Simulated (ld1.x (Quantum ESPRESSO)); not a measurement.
**uranium (U), TM: configuration errors across variants**

| Quantity | Value |
| --- | --- |
| Element | U (Z = 92) |
| Generator | ld1.x (Quantum ESPRESSO) 7.5 |
| Type | norm-conserving Troullier–Martins (Kleinman–Bylander form) |
| Functional | PBE |
| Relativity | scalar-relativistic |
| Frozen core | [Xe] 4f14 5d10 |
| Valence charge | 14 |
| Reference configuration | 5f2 6s2 6p6 6d2 7s2 7p0 |
| Partial waves | 6p (bound): rc 1.95 bohr; 6d (bound): rc 3.60 bohr; 5f (bound): rc 1.55 bohr; 6s (bound): rc 1.50 bohr |
| Local potential | the s channel |
| Core correction | none |

Occupied shells without a wave of their own: 7s. They enter only through the test configuration that unscreens the potential.

All-electron excitation energies from the reference (eV): (1) 5f3 6s2 6p6 6d1 7s2 7p0 -2.155; (2) 5f3 6s2 6p6 6d1 7s1 7p0 4.551; (3) 5f3 6s2 6p6 6d1 7s0 7p0 16.599; (4) 5f3 6s2 6p6 6d1 7s1 7p1 1.032; (5) 5f2 6s2 6p6 6d0 7s0 7p0 67.417; (6) 5f3 6s2 6p6 6d1 7s0 7p2 4.405; (7) 5f2 6s2 6p6 6d1 7s2 7p0 6.342.

For the base: The 7s level has no wave, so the channel is fitted at the deeper level alone: the likely source of the large errors.

On the changes marked as counting shells twice: ld1.x takes every shell without a wave as core, so the model core holds the marked electrons as well and exchange and correlation see them twice. This cancels in the reference configuration, but the file is broken for other ones, and its errors say nothing about a proper core correction.

Tests that are not counted but printed errors over 1 eV. “core correction a·sin(br)/r model core inside 1.64 bohr (7s counted twice)”: 5f3 6s2 6p6 6d1 7s2 7p0 (pseudo-atom not self-consistent, printed error -1374 eV); 5f3 6s2 6p6 6d1 7s1 7p0 (pseudo-atom not self-consistent, printed error -1369 eV); 1 more.

3 further variants failed, have other tests or too few solved ones, and are left out.

Errors AE − PS in meV (a dash: test not solved or not reliable):

```tsv
change	(1)	(2)	(3)	(4)	(5)	(6)	(7)	bound ghosts
base	-76	-156	-282	-128	-452	-185	-4.6	none
wave 6p (bound): rc 1.95 bohr becomes 6p (bound): rc 2.60 bohr	-54	-135	-265	-92	-448	-130	-4.9	none
wave 6s (bound): rc 1.50 bohr becomes 6s (bound): rc 1.60 bohr	-75	-171	-324	-140	-544	-213	-5.1	none
core correction a·sin(br)/r model core inside 1.64 bohr (7s counted twice)	–	–	-825	–	-1506	-375	-51	none
wave 6d (bound): rc 3.60 bohr becomes 6d (bound): rc 4.92 bohr	-173	-232	-335	-207	-62	-247	+24	none
wave 5f (bound): rc 1.55 bohr becomes 5f (bound): rc 1.46 bohr	-79	-159	-285	-131	-452	-188	-4.6	none
```

Give the same row for: wave 5f (bound): rc 1.55 bohr becomes 5f (bound): rc 1.84 bohr.

-54, -134, -260, -106, -452, -164, -4.5; bound ghosts: none.

Timing: 7 timed runs behind this took 4 to 9.6 s of wall time each (median 4.2 s), on one thread (processor not recorded).
